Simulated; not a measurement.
A set of 12 reactions (substitution), with CCSD(T)/CBS values in kJ/mol:

```csv
reaction,ΔE
`CCNC=O` + `O=C(S)[SeH]` → `O=C[Se]C(=O)S` + `CCN`,68.5
`CC[SiH2][GaH2]` + `N[SiH2][AlH2]` → `CN[SiH2][AlH2]` + `C[SiH2][GaH2]`,37.1
`C=CCCC(C)C` + H–F → `C=CCCF` + `CCC`,50.5
`CC(C)N([SiH3])C(C)C` + `CC[NH][GeH3]` → `CC[N]([GeH3])C(C)C` + `CC(C)N[SiH3]`,-1.6
`FC(F)(F)C(F)(F)C(F)(F)C(F)(F)F` + HBr → `FC(F)(F)C(F)(F)Br` + `FC(F)C(F)(F)F`,1.1
`C/N=C(/C)F` + `C#[C][Zr]([OH])([OH])[F]` → `C#[C][Zr]([OH])([F])[O]C` + `C/N=C\F`,73.9
`C[CH2][Ge][SH]` + `[CH3][In]([OH])[Cl]` → `CC[O][In]([CH3])[Cl]` + `[SH][GeH]`,66.2
`CC1=CC(C)=[O+][Al-]([CH3])([F])[O]1` + `[CH3][Al]([OH])[OH]` → `CC1=CC(C)=[O+][Al-]([CH3])([OH])[O]1` + `[CH3][Al]([OH])[F]`,12.8
`C[O][W](=[S])(=[S])[Cl]` + `[OH][Mo](=[S])(=[S])[Cl]` → `C[O][Mo](=[S])(=[S])[Cl]` + `[OH][W](=[S])(=[S])[Cl]`,-2.1
`COCC[SiH3]` + NH₃ → `COCCN` + SiH₄,70.6
`N=C(Br)[SiH2]O` + H₂S → `N=C(S)[SiH2]O` + HBr,-16.3
`C[O][Ge]([Cl])([Cl])[Cl]` + `NB(Cl)Cl` → `CNB(Cl)Cl` + `[OH][Ge]([Cl])([Cl])[Cl]`,-21.1
```

Calculated with an electronic-structure code (gas phase, PBE0-D4/def2-TZVP geometries, no zero-point term in ΔE). CCSD(T)/CBS is the MP2 limit (def2-TZVPP, def2-QZVPP) plus CCSD(T) − MP2 in def2-TZVPP, frozen cores. This one scheme is used for every species. Double bonds are as drawn, so ΔE can hold a change between cis and trans. DFT in def2-TZVPP. B3LYP here is the variant with VWN-RPA as its local correlation; programs differ in this. def2 core potentials past Kr. For Br, Ga, Ge, In, Mo, Se, W, Zr outer-core shells are correlated without core-valence functions, which leaves a few kJ/mol of doubt a bond. Scalar relativity is left out up to krypton. Each species was taken in one conformer, which may not be the lowest.

Q: Give the mean, mean absolute and largest difference (level minus CCSD(T)/CBS, kJ/mol) for: PBE-D4, B3LYP-D4, ωB97M-V, PBE, r2SCAN, PBE0, B3LYP, HF/def2-TZVPP, MP2/def2-TZVPP, SCS-MP2/def2-TZVPP, CCSD(T)/def2-TZVPP, HF/def2-QZVPP, MP2/def2-QZVPP, HF/CBS(def2). (Estimate.)

A: The calculation gave: 
```
             level  mean  mean absolute  largest
            PBE-D4  -3.8            4.7    -15.3
          B3LYP-D4  -3.4            5.7    -20.4
           ωB97M-V  -0.6            3.8    -13.8
               PBE  -5.3            5.9    -25.3
            r2SCAN  -2.3            3.6    -21.1
              PBE0  -2.9            4.8    -20.1
             B3LYP  -5.5            8.2    -35.4
     HF/def2-TZVPP  -3.8           11.9    -41.1
    MP2/def2-TZVPP   1.2            2.0      8.0
SCS-MP2/def2-TZVPP  -1.2            2.5     -5.9
CCSD(T)/def2-TZVPP  -0.9            2.7      5.5
     HF/def2-QZVPP  -3.7           12.0    -40.6
    MP2/def2-QZVPP   1.7            3.1     10.5
      HF/CBS(def2)  -3.7           12.0    -40.6
```

The largest T1 diagnostic in the set is 0.024, for `[OH][Mo](=[S])(=[S])[Cl]` (customary mark 0.02).

CCSD(T)/CBS is a level of theory with its own doubt, and the functionals carry their triple-zeta basis error, so these figures describe this set and don't rank the functionals.

Wall times of runs on species here (2 to 25 atoms): PBE-D4/def2-TZVPP single point (47 runs), 0.2 to 7.5 s each on 2 to 4 threads, plus one NVIDIA H100 GPU for 8 of the runs; B3LYP-D4/def2-TZVPP single point (47 runs), 0.25 to 10 s each on 2 to 4 threads, plus one NVIDIA H100 GPU for 8 of the runs; wB97M-V/def2-TZVPP single point (47 runs), 0.55 to 22 s each on 2 to 4 threads, plus one NVIDIA H100 GPU for 8 of the runs; CCSD(T)/def2-QZVPP single point (6 runs), 0.75 to 65 s each on 2 threads; PBE0-D4/def2-TZVP relaxation (47 runs), 0.6 s to 2.5 min each on 2 to 4 threads, plus one NVIDIA H100 GPU for 10 of the runs; PBE0-D4/def2-TZVP vibrational analysis (39 runs), 1.2 s to 5.1 min each on 2 to 4 threads, plus one NVIDIA H100 GPU for 4 of the runs. They ran on various AMD EPYC, Arm Neoverse and Intel Xeon processors (where recorded). Some hosts and some GPUs were shared with other jobs. The program was a development build.
